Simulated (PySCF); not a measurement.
Match the calculated data to a structure.

All candidates are C5H8O2S.

* Rotational structure: rotational constants A, B, C: 3.667, 0.999, 0.953 GHz [GFN2-xTB]
* 1H NMR: chemical shifts (computed TMS as zero) by class: 5.72 (1 H), 5.12 (2 H), 3.39 (2 H), 2.57 (3 H) ppm [GIAO PBE0/pcSseg-1]
* NMR, other nuclei: isotropic shieldings of nuclei other than C and H, by class: 116 (2 O), 196 (1 S) ppm [GIAO PBE0/pcSseg-1]
* Dipole: 4.89 D [PBE0/pcSseg-1]
* 13C NMR: chemical shifts (computed TMS as zero) by class: 223.2 (1 C), 89.1 (1 C), 79.7 (1 C), 63.5 (1 C), 42.7 (1 C) ppm [GIAO PBE0/pcSseg-1]

Gas-phase values; electronic properties from PySCF, density fitting. Levels stand in brackets. Geometry: GFN2-xTB, one conformer, isolated molecule. Each NMR value is the plain mean over a class of atoms that symmetry, rotation or inversion makes alike.

Question: Which candidate is it?
A. `C=C=CCS(C)(=O)=O`
B. `COC1=CCC[S@@]1=O`
C. `C=C1C[C@@H]1S(C)(=O)=O`
D. `C=C/C=C/S(C)(=O)=O`

Answer: A. It is `C=C=CCS(C)(=O)=O`. Numbering: `[CH2:1]=[C:2]=[CH:3][CH2:4][S:5]([CH3:6])(=[O:7])=[O:8]`. 5 carbons fall into 5 classes; from least to most shielded: central carbon of cumulated double bonds [C2] (223.2 ppm), outer carbon of cumulated double bonds [C3] (89.1 ppm), outer carbon of cumulated double bonds [C1] (79.7 ppm), sp3 carbon bound to sulfur [C4] (63.5 ppm), S-methyl carbon [C6] (42.7 ppm). Hydrogen classes from least to most shielded: 1 H on an outer carbon of cumulated double bonds, C3 (5.72 ppm), 2 H on an outer carbon of cumulated double bonds, C1 (5.12 ppm), 2 H on an sp3 carbon bound to sulfur, C4 (3.39 ppm), 3 H on an S-methyl carbon, C6 (2.57 ppm, a mean of values up to 1.0 ppm apart in this geometry). The other shieldings belong to: 116 ppm, sulfonyl oxygen [O7/O8]; 196 ppm, sulfonyl sulfur [S5]. The optimised geometry has point group C1 and is an asymmetric top.

The others, at the same levels:
- `C=C1C[C@@H]1S(C)(=O)=O` fails: its computed 13C shifts are 134.5 (1 C), 113.4 (1 C), 46.3 (1 C), 43.0 (1 C), 11.5 (1 C) ppm, 1H shifts are 5.96 (1 H), 5.94 (1 H), 2.96 (1 H), 2.66 (3 H), 2.23 (1 H), 1.70 (1 H) ppm and rotational constant A is 3.033 GHz (against 3.667 GHz).
- `C=C/C=C/S(C)(=O)=O` fails: its computed 13C shifts are 150.2 (1 C), 141.0 (1 C), 140.7 (1 C), 137.0 (1 C), 49.8 (1 C) ppm, 1H shifts are 7.28 (1 H), 6.73 (1 H), 6.27 (1 H), 6.11 (1 H), 6.03 (1 H), 2.58 (3 H) ppm and rotational constant A is 4.128 GHz (against 3.667 GHz).
- `COC1=CCC[S@@]1=O` fails: its computed 13C shifts are 171.8 (1 C), 107.5 (1 C), 64.6 (1 C), 60.4 (1 C), 28.7 (1 C) ppm, 1H shifts are 5.34 (1 H), 4.25 (3 H), 3.84 (1 H), 2.95 (1 H), 2.82 (1 H), 2.59 (1 H) ppm and rotational constant A is 2.706 GHz (against 3.667 GHz).

Each candidate is one conformer, not necessarily the lowest. The conformers computed, where there is a choice (atom-mapped SMILES and torsion angles):
- `[CH2:1]=[C:2]=[CH:3][CH2:4][S:5]([CH3:6])(=[O:7])=[O:8]`: C2–C3–C4–S5 111°, C3–C4–S5–C6 -62°
- `[CH2:1]=[C:2]1[CH2:3][C@@H:4]1[S:5]([CH3:6])(=[O:7])=[O:8]`: C3–C4–S5–C6 -124°
- `[CH2:1]=[CH:2]/[CH:3]=[CH:4]/[S:5]([CH3:6])(=[O:7])=[O:8]`: C1–C2–C3–C4 -179°, C3–C4–S5–C6 109°
- `[CH3:1][O:2][C:3]1=[CH:4][CH2:5][CH2:6][S@@:7]1=[O:8]`: C1–O2–C3–C4 172°

Time and hardware: 5 timed runs behind this (inputs of 16 atoms) needed 14 to 34 s of wall time each (median 23 s), on one thread of Arm Neoverse V2 (where recorded). Some hosts were shared with other jobs.
